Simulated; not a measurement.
## Molecular dynamics of Al9HC

Input:

```yaml
crystal:
  lattice:
    - [5.727565, 0.0, 0.0]
    - [4.295674, 7.440325, 0.0]
    - [0.0, 0.0, 19.676537]
  atoms:
    - { symbol: Al, position: [0.1666667, 0.1111111, 0.050822] }
    - { symbol: Al, position: [0.6666667, 0.1111111, 0.050822] }
    - { symbol: Al, position: [0.1666667, 0.4444444, 0.050822] }
    - { symbol: Al, position: [0.6666667, 0.4444444, 0.050822] }
    - { symbol: Al, position: [0.1666667, 0.7777778, 0.050822] }
    - { symbol: Al, position: [0.6666667, 0.7777778, 0.050822] }
    - { symbol: Al, position: [-0.1666667, 0.2222222, 0.1696573] }
    - { symbol: Al, position: [0.3333333, 0.2222222, 0.1696573] }
    - { symbol: Al, position: [-0.1666667, 0.5555556, 0.1696573] }
    - { symbol: Al, position: [0.3333333, 0.5555556, 0.1696573] }
    - { symbol: Al, position: [-0.1666667, 0.8888889, 0.1696573] }
    - { symbol: Al, position: [0.3333333, 0.8888889, 0.1696573] }
    - { symbol: Al, position: [0.0, 0.0, 0.2884927] }
    - { symbol: Al, position: [0.5, 0.0, 0.2884927] }
    - { symbol: Al, position: [0.0, 0.3333333, 0.2884927] }
    - { symbol: Al, position: [0.5, 0.3333333, 0.2884927] }
    - { symbol: Al, position: [0.0, 0.6666667, 0.2884927] }
    - { symbol: Al, position: [0.5, 0.6666667, 0.2884927] }
    - { symbol: C, position: [0.7388872, 0.1777601, 0.471876] }
    - { symbol: C, position: [0.9703541, 0.1715782, 0.471876] }
    - { symbol: H, position: [0.6142512, 0.1810888, 0.5125335] }
    - { symbol: H, position: [1.0949901, 0.1682495, 0.5125335] }
basis:
  ecutwfc: 420.0
kpoints:
  mp_grid: { grid: [3, 2, 1] }
hamiltonian:
  xc: pbe
scf:
  occupations: { method: fermi_dirac, width: 0.15 }
  lower_state_search: "off"
md:
  timestep: 2.0
  n_steps: 70
  ensemble: nve
  initial_velocities: zero
  seed: 992448
  initial_site_velocities:
    - { site: 18, velocity: [0.005534, 0.0, -0.006595] }
    - { site: 19, velocity: [0.005534, 0.0, -0.006595] }
    - { site: 20, velocity: [0.005534, 0.0, -0.006595] }
    - { site: 21, velocity: [0.005534, 0.0, -0.006595] }
  constraints: [{ sites: [0, 1, 2, 3, 4, 5] }]
```

Launched with:

```bash
$ dft run input.yaml --threads 1 --pin off --max-ram 3072MiB --backend cpu --events-out ev --progress --plain --runs-dir out
```

It starts from an unrelaxed structure (largest force component 6.31 eV/Å).

Output, in part (one step line in 2):

```
md step     0: t =     0.00 fs  T =    48.4 K  F+E_penalty+E_count = -10201.32939994 eV  E_kin = 0.100011 eV  conserved = -10201.22938913 eV  (10 SCF iters)
md step     2: t =     4.00 fs  T =   246.0 K  F+E_penalty+E_count = -10201.77017531 eV  E_kin = 0.508715 eV  conserved = -10201.26146037 eV  (9 SCF iters)
md step     4: t =     8.00 fs  T =   483.1 K  F+E_penalty+E_count = -10202.25040788 eV  E_kin = 0.999190 eV  conserved = -10201.25121777 eV  (9 SCF iters)
md step     6: t =    12.00 fs  T =   728.6 K  F+E_penalty+E_count = -10202.80376538 eV  E_kin = 1.506863 eV  conserved = -10201.29690194 eV  (7 SCF iters)
md step     8: t =    16.00 fs  T =   483.7 K  F+E_penalty+E_count = -10202.25157605 eV  E_kin = 1.000313 eV  conserved = -10201.25126326 eV  (7 SCF iters)
md step    10: t =    20.00 fs  T =   375.5 K  F+E_penalty+E_count = -10202.02967591 eV  E_kin = 0.776686 eV  conserved = -10201.25299004 eV  (8 SCF iters)
md step    12: t =    24.00 fs  T =   106.3 K  F+E_penalty+E_count = -10201.45296412 eV  E_kin = 0.219925 eV  conserved = -10201.23303869 eV  (6 SCF iters)
md step    14: t =    28.00 fs  T =   198.0 K  F+E_penalty+E_count = -10201.67017945 eV  E_kin = 0.409489 eV  conserved = -10201.26069051 eV  (7 SCF iters)
md step    16: t =    32.00 fs  T =   349.2 K  F+E_penalty+E_count = -10201.98158578 eV  E_kin = 0.722237 eV  conserved = -10201.25934879 eV  (7 SCF iters)
md step    18: t =    36.00 fs  T =   573.7 K  F+E_penalty+E_count = -10202.45030302 eV  E_kin = 1.186428 eV  conserved = -10201.26387552 eV  (8 SCF iters)
md step    20: t =    40.00 fs  T =   710.9 K  F+E_penalty+E_count = -10202.74956937 eV  E_kin = 1.470310 eV  conserved = -10201.27925966 eV  (9 SCF iters)
md step    22: t =    44.00 fs  T =   440.1 K  F+E_penalty+E_count = -10202.16957684 eV  E_kin = 0.910189 eV  conserved = -10201.25938785 eV  (7 SCF iters)
md step    24: t =    48.00 fs  T =   193.8 K  F+E_penalty+E_count = -10201.64310037 eV  E_kin = 0.400911 eV  conserved = -10201.24218916 eV  (7 SCF iters)
md step    26: t =    52.00 fs  T =    74.3 K  F+E_penalty+E_count = -10201.39364835 eV  E_kin = 0.153653 eV  conserved = -10201.23999490 eV  (7 SCF iters)
md step    28: t =    56.00 fs  T =   255.3 K  F+E_penalty+E_count = -10201.78958179 eV  E_kin = 0.527934 eV  conserved = -10201.26164784 eV  (6 SCF iters)
md step    30: t =    60.00 fs  T =   460.6 K  F+E_penalty+E_count = -10202.20221258 eV  E_kin = 0.952636 eV  conserved = -10201.24957707 eV  (9 SCF iters)
md step    32: t =    64.00 fs  T =   678.3 K  F+E_penalty+E_count = -10202.68173160 eV  E_kin = 1.402808 eV  conserved = -10201.27892360 eV  (6 SCF iters)
md step    34: t =    68.00 fs  T =   517.2 K  F+E_penalty+E_count = -10202.31976358 eV  E_kin = 1.069719 eV  conserved = -10201.25004490 eV  (7 SCF iters)
md step    36: t =    72.00 fs  T =   425.8 K  F+E_penalty+E_count = -10202.15480607 eV  E_kin = 0.880706 eV  conserved = -10201.27410022 eV  (6 SCF iters)
md step    38: t =    76.00 fs  T =    96.4 K  F+E_penalty+E_count = -10201.42687168 eV  E_kin = 0.199370 eV  conserved = -10201.22750195 eV  (7 SCF iters)
md step    40: t =    80.00 fs  T =   180.6 K  F+E_penalty+E_count = -10201.64085045 eV  E_kin = 0.373441 eV  conserved = -10201.26740990 eV  (8 SCF iters)
md step    42: t =    84.00 fs  T =   268.2 K  F+E_penalty+E_count = -10201.79794381 eV  E_kin = 0.554702 eV  conserved = -10201.24324200 eV  (6 SCF iters)
md step    44: t =    88.00 fs  T =   579.3 K  F+E_penalty+E_count = -10202.46547747 eV  E_kin = 1.197992 eV  conserved = -10201.26748510 eV  (6 SCF iters)
md step    46: t =    92.00 fs  T =   642.9 K  F+E_penalty+E_count = -10202.58960983 eV  E_kin = 1.329664 eV  conserved = -10201.25994614 eV  (8 SCF iters)
md step    48: t =    96.00 fs  T =   525.2 K  F+E_penalty+E_count = -10202.34788275 eV  E_kin = 1.086191 eV  conserved = -10201.26169126 eV  (7 SCF iters)
md step    50: t =   100.00 fs  T =   216.9 K  F+E_penalty+E_count = -10201.69163431 eV  E_kin = 0.448634 eV  conserved = -10201.24299987 eV  (9 SCF iters)
md step    52: t =   104.00 fs  T =    85.3 K  F+E_penalty+E_count = -10201.42581398 eV  E_kin = 0.176391 eV  conserved = -10201.24942275 eV  (7 SCF iters)
md step    54: t =   108.00 fs  T =   149.3 K  F+E_penalty+E_count = -10201.57397985 eV  E_kin = 0.308688 eV  conserved = -10201.26529185 eV  (6 SCF iters)
md step    56: t =   112.00 fs  T =   260.5 K  F+E_penalty+E_count = -10201.78100398 eV  E_kin = 0.538680 eV  conserved = -10201.24232352 eV  (6 SCF iters)
md step    58: t =   116.00 fs  T =   552.8 K  F+E_penalty+E_count = -10202.41251612 eV  E_kin = 1.143312 eV  conserved = -10201.26920433 eV  (8 SCF iters)
md step    60: t =   120.00 fs  T =   510.2 K  F+E_penalty+E_count = -10202.30066611 eV  E_kin = 1.055152 eV  conserved = -10201.24551458 eV  (9 SCF iters)
md step    62: t =   124.00 fs  T =   575.3 K  F+E_penalty+E_count = -10202.46773618 eV  E_kin = 1.189847 eV  conserved = -10201.27788873 eV  (7 SCF iters)
md step    64: t =   128.00 fs  T =   261.0 K  F+E_penalty+E_count = -10201.78476328 eV  E_kin = 0.539785 eV  conserved = -10201.24497782 eV  (7 SCF iters)
md step    66: t =   132.00 fs  T =   111.6 K  F+E_penalty+E_count = -10201.49242515 eV  E_kin = 0.230716 eV  conserved = -10201.26170946 eV  (7 SCF iters)
md step    68: t =   136.00 fs  T =    82.8 K  F+E_penalty+E_count = -10201.41480020 eV  E_kin = 0.171141 eV  conserved = -10201.24365938 eV  (7 SCF iters)
md step    70: t =   140.00 fs  T =   290.3 K  F+E_penalty+E_count = -10201.84972849 eV  E_kin = 0.600311 eV  conserved = -10201.24941787 eV  (8 SCF iters)
```

The run went to its last step. The conserved energy stayed within 3.1 meV per atom of its start (net change -0.91 meV per atom), so there is no drift, though single steps change it by up to 49 meV in the whole system, a sign of fast motions only just resolved. A step of 2 fs is long for free X–H stretches (periods near 10 fs) and can bias their spread and the temperature. A run of 0.14 ps of so small a system gives no equilibrium averages. Limits of this set-up: coarse k mesh, thin slab, slab without dipole correction, no dispersion correction for a molecule that may bind weakly.

Mean squared displacements from the first frame to the last: Al 0.00 Å², C 1.08 Å², H 5.13 Å².

Last frame:

```xyz
22
Lattice="5.7276 0.0000 0.0000 4.2957 7.4403 0.0000 0.0000 0.0000 19.6765" Properties=species:S:1:pos:R:3
Al 1.432 0.827 1.000
Al 4.296 0.827 1.000
Al 2.864 3.307 1.000
Al 5.728 3.307 1.000
Al 4.296 5.787 1.000
Al 7.160 5.787 1.000
Al 0.010 1.652 3.368
Al 2.865 1.656 3.381
Al 1.433 4.130 3.381
Al 4.305 4.133 3.389
Al 2.874 6.615 3.388
Al 5.725 6.612 3.373
Al 0.000 -0.001 5.769
Al 2.852 -0.007 5.742
Al 1.438 2.481 5.771
Al 4.307 2.482 5.753
Al 2.863 4.959 5.773
Al 5.728 4.959 5.764
C 5.779 1.412 8.625
C 7.009 1.185 8.520
H 4.800 1.675 8.100
H 7.900 0.967 7.838
```

The run took 15 min on 1 CPU thread of a shared host.
